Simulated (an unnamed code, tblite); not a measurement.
Cost and result up the ladder for InH2(NCS) (CH2InNS) (6 atoms). Charge 0, multiplicity 1. Geometry: r2SCAN-D4/def2-SVP.

```xyz
6

In    0.469   -0.870   -1.127
H    -0.864   -1.424   -2.032
H     2.166   -1.020   -1.124
N    -0.157    0.348    0.424
C    -0.550    1.030    1.330
S    -1.064    1.936    2.528
```

The unnamed code on 4 threads of Arm Neoverse V2 on a shared host; xTB runs through tblite. Times are rough, summed over both states, and most runs start from the orbitals of an earlier one. PBE0-D4/def2-TZVP serves as the yardstick here, not as an exact answer. The other state is a doublet.

In the def2 sets In takes a core potential; there is no spin–orbit coupling. The xTB rows come from tblite.

Raw xTB energies of ions are shifted by several eV.

| level | functions | vertical IE (eV) | difference from PBE0-D4/def2-TZVP (eV) |
| --- | --- | --- | --- |
| r2SCAN-D4/def2-TZVP | 161 | 8.75 | -0.04 |
| GFN2-xTB | 28 | 13.48 | 4.69 |
| PBE-D4/def2-TZVP (with forces) | 161 | 8.70 | -0.08 |
| PBE0-D4/def2-TZVP | 161 | 8.79 | 0.00 |
| GFN1-xTB | 30 | 13.36 | 4.57 |

(1) Estimate how long each takes.

Answers

(1) PBE-D4/def2-TZVP (with forces) 4 s; PBE0-D4/def2-TZVP 8.7 s; r2SCAN-D4/def2-TZVP 14 s. On shared hardware such times vary by a factor of up to 3.
